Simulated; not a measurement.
All-electron atom: the uranium ion U+ in [Rn] 5f4 7d1 (not the ground configuration). Calculated with a radial shooting solver on a logarithmic mesh with Libxc functionals: scalar-relativistic Kohn-Sham, LDA (Slater exchange, Perdew-Wang correlation), spin-polarised, spherical densities, point nucleus; open shells are filled with parallel spins first (spin-orbit coupling, left out, can overturn this in heavy ions).

X-ray form factor f0, the Fourier transform of the density (f0(0) = 91):

sin(theta)/lambda (1/angstrom),f0 (electrons)
0.05,89.174
0.1,86.023
0.15,82.025
0.2,77.433
0.25,72.873
0.3,68.638
0.4,61.361
0.5,55.359
0.6,50.209
0.8,41.794
1,35.386
1.25,29.201
1.5,24.281
2,17.606

Timing: the calculation behind this took 0.36 s of wall time on one thread (processor not recorded).
